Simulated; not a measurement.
Consider the cleavage of the B–Si bond: `BO[SiH2]B` + `CN[SiH2]F` → `BN(C)[SiH2]F` + `BO[SiH3]`.

Gas-phase electronic energies from the program, PBE0-D4/def2-TZVP geometries. CCSD(T)/CBS adds triple-zeta CCSD(T) − MP2 to the extrapolated MP2 energy (def2 sets, frozen cores). DFT in def2-TZVPP. One conformer a species, not always the lowest.

```csv
level,ΔE (kJ/mol)
PBE-D4,-154.5
r2SCAN-D4,-160.0
PBE0-D4,-155.3
B2PLYP,-164.0
```

**Question.** What does CCSD(T)/CBS give? (Estimate.)

**Answer.** The program gave: -162.3 kJ/mol. The listed levels differ from it by 7.8, 2.3, 7.0, -1.7 kJ/mol.

Largest T1 diagnostic among the species: 0.013.

In def2-TZVPP, CCSD(T) changes the Hartree–Fock value by −8.7 kJ/mol (the triples alone add −3.0 kJ/mol) and MP2 changes it by −16.6 kJ/mol. The D4 term adds −3.8 kJ/mol with B3LYP and −1.9 kJ/mol with PBE0; it sums over pairs of atoms, weighted by their polarisabilities, and B3LYP, whose exchange is more repulsive, gets the larger term.

B3LYP here is the variant with VWN-RPA as its local correlation; programs differ in this.

CCSD(T)/CBS has its own doubt, a few kJ/mol and more with outer-core shells, so smaller differences from it don't rank the levels.

Wall-clock times of runs on species here (8 to 12 atoms): PBE-D4/def2-TZVPP single point (4 runs), 0.95 to 3.2 s each; PBE0-D4/def2-TZVP vibrational analysis (3 runs), 25 s to 3.2 min each. They ran on 2 to 4 threads of various AMD EPYC and Arm Neoverse processors. The hosts were shared, and the program was a development build.
